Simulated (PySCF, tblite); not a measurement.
Isomers of C5H9NSSi. Level: GFN2-xTB in tblite, geometry and Hessian alike; calculated harmonic values, unscaled, isolated species. Against measured fundamentals such values can be off by several per cent, at times by over 20. Modes of hydrogen on silicon can be 10 to 20 % off. One conformer each.

Electronic energies: PBE0/pcSseg-1 single points on the GFN2-xTB geometries (PySCF, gas phase).

```
               SMILES  electronic energy, lowest = 0 (kcal/mol)
      CNc1ccsc1[SiH3]                                      33.5
CS[C@@H]1CC[Si@H]1C#N                                      39.2
      Cc1sccc1N[SiH3]                                      19.2
 N#C[C@H]1CC[SiH2]SC1                                      10.9
      [SiH3]CCc1nccs1                                      28.4
      CS[SiH2]n1cccc1                                       0.0
      CN[SiH2]c1cccs1                                      16.7
```

**Question.** How do GFN2-xTB zero-point energies change the relative energies?

**Answer.** 
| SMILES | ZPE (kcal/mol) | of it from modes above 1550 cm⁻¹ | electronic (kcal/mol) | with ZPE, lowest = 0 (kcal/mol) | lowest mode (cm⁻¹) | rings |
| --- | --- | --- | --- | --- | --- | --- |
| CS[SiH2]n1cccc1 | 79.1 | 40.0 | 0.0 | 0.0 | 33 | 1 |
| N#C[C@H]1CC[SiH2]SC1 | 80.1 | 39.8 | 10.9 | 11.9 | 76 | 1 |
| CN[SiH2]c1cccs1 | 78.5 | 37.4 | 16.7 | 16.2 | 31 | 1 |
| Cc1sccc1N[SiH3] | 76.8 | 38.7 | 19.2 | 16.9 | 53 | 1 |
| [SiH3]CCc1nccs1 | 77.8 | 37.8 | 28.4 | 27.1 | 31 | 1 |
| CNc1ccsc1[SiH3] | 76.9 | 38.5 | 33.5 | 31.3 | 55 | 1 |
| CS[C@@H]1CC[Si@H]1C#N | 79.2 | 41.1 | 39.2 | 39.3 | 45 | 1 |

The zero-point energies span 3.3 kcal/mol, from `Cc1sccc1N[SiH3]` to `N#C[C@H]1CC[SiH2]SC1`. The order is unchanged.

**Question.** And how do the electronic energies of GFN2-xTB itself compare?

**Answer.** `CS[SiH2]n1cccc1` 0.0; `N#C[C@H]1CC[SiH2]SC1` 30.7; `CN[SiH2]c1cccs1` 29.8; `Cc1sccc1N[SiH3]` 12.9; `[SiH3]CCc1nccs1` 29.3; `CNc1ccsc1[SiH3]` 37.9; `CS[C@@H]1CC[Si@H]1C#N` 81.8 kcal/mol, lowest = 0. Against the energies above, taken from the same isomer `CS[SiH2]n1cccc1`, the largest difference is 42.6 kcal/mol.

**Question.** What do entropy and thermal enthalpy add at 298.15 K and 1 bar (rigid rotor, harmonic oscillator, one conformer each)?

**Answer.** 
| SMILES | point group | symmetry number | S (cal/(mol K)) | H − H(0) (kcal/mol) | ZPE + H − H(0) − TS (kcal/mol) |
| --- | --- | --- | --- | --- | --- |
| CS[SiH2]n1cccc1 | C1 | 1 | 99.5 | 6.76 | 56.2 |
| N#C[C@H]1CC[SiH2]SC1 | C1 | 1 | 93.3 | 6.31 | 58.6 |
| CN[SiH2]c1cccs1 | C1 | 1 | 99.3 | 6.81 | 55.7 |
| Cc1sccc1N[SiH3] | Cs | 1 | 98.1 | 6.89 | 54.4 |
| [SiH3]CCc1nccs1 | C1 | 1 | 94.4 | 6.23 | 55.9 |
| CNc1ccsc1[SiH3] | C1 | 1 | 98.6 | 6.89 | 54.4 |
| CS[C@@H]1CC[Si@H]1C#N | C1 | 1 | 103.5 | 7.28 | 55.6 |

Wall time of the runs with 17 atoms in the input: PBE0/pcSseg-1 NMR shielding in PySCF (7 runs), 18 to 43 s each. They ran on one thread of various AMD EPYC, Arm Neoverse and Intel Xeon processors. Each time covers all that its run computed. The hosts were shared, so the times are rough.
